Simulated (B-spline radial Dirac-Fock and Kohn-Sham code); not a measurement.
# Rf⁶⁺: non-radiative channels of the M4 vacancy

System: Rf⁶⁺, configuration [Rn] 5f12 (tabulated as the ground configuration, which this calculation does not bear out).

Level of theory: a relativistic independent-particle model: LDA orbitals of the hole state, radiative multipoles to third order, Auger rates from the Coulomb interaction with a continuum orbital, Dirac-Fock energies; an atomic code on a B-spline grid. Kinetic energies are configuration averages from the vacuum level; the two-hole energies are estimated from single-hole states.

```csv
transition,kinetic energy (eV),width (meV),share (%)
M4-M5O4,1.95,220,4.4
M4-M5O6,182.5,252,5.1
M4-N1N4,1677.1,127,2.6
M4-N2N4,1898.8,115,2.3
M4-N1N6,–,90.6,1.8
M4-N3N4,2369.0,205,4.1
M4-N2N6,–,84.7,1.7
M4-N2N7,–,53.8,1.1
M4-N4N4,2705.5,196,3.9
M4-N4N5,2787.3,375,7.5
M4-N4N6,–,246,4.9
M4-N4N7,–,285,5.7
M4-N5N6,–,304,6.1
M4-N4O3,3637.7,52.9,1.1
M4-N6N6,–,302,6.1
M4-N4O4,3777.8,72.3,1.5
M4-N6N7,–,856,17.2
M4-N4O5,3796.4,82.0,1.6
M4-N5O4,3859.1,54.0,1.1
M4-N6O4,–,39.4,0.8
M4-N6O5,–,62.4,1.3
M4-N6O6,–,64.6,1.3
M4-N6O7,–,99.8,2.0
M4-N7O6,–,77.4,1.6
```

A dash stands for an energy that rests on an unreliable hole state.

The listed channels hold 87 % of the non-radiative rate. Summed by principal shells, of 4.98 eV in all: MNN 67.4 %, MNO 19.4 %, MMO 10.6 %, MOO 1.4 %, MNP 0.7 %, MMP 0.2 %.
